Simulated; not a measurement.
Results of a calculation; reference values are marked as such.
Excited configurations of Md II: one electron is placed in a higher orbital outside [Rn] 5f13. The ground configuration is [Rn] 5f13 7s1. Level of theory: non-relativistic Kohn-Sham, r2SCAN, spin-unpolarised, spherical densities, point nucleus; meta-GGA in the generalised Kohn-Sham scheme; relativity is left out, which matters for an element this heavy (a radial shooting solver on a logarithmic mesh with Libxc functionals). Excitation = E - E(ground); binding = E(ion) - E, where the ion is the core of charge +2; n* = 2/sqrt(2 binding) in atomic units, and the quantum defect is n - n*.

\begin{tabular}{lrrrrr}
outer orbital & excitation (eV) & binding (eV) & quantum defect & eigenvalue (eV) & <r> (bohr) \\ \hline
6d & 0.599 & 9.344 & 3.587 & -5.740 & 2.974 \\
6f & 6.631 & 3.312 & 1.947 & -2.337 & 9.106 \\
7p & 2.537 & 7.406 & 4.289 & -5.692 & 5.187 \\
7d & 5.481 & 4.462 & 3.508 & -3.311 & 7.836 \\
7f & 7.743 & 2.201 & 2.027 & -1.668 & 15.68 \\
\end{tabular}

The Delta-SCF ionisation energy is 9.944 eV (NIST Atomic Spectra Database: 12.4 eV, semi-empirical). Self-interaction in the functional shifts the binding energies and quantum defects, so they are the method's values and not measured ones. Relativity is left out here, which matters for elements this heavy. Spin polarisation and multiplet splitting are left out, so open shells lie too high by an amount that depends on their filling.

Beside tabulated values, note that spin-unpolarised runs miss the spin-polarisation part of the exchange energy of open shells.

Cost: 7 timed runs behind this took 0.1 to 0.12 s of wall time each (median 0.1 s), on one thread (processor not recorded).
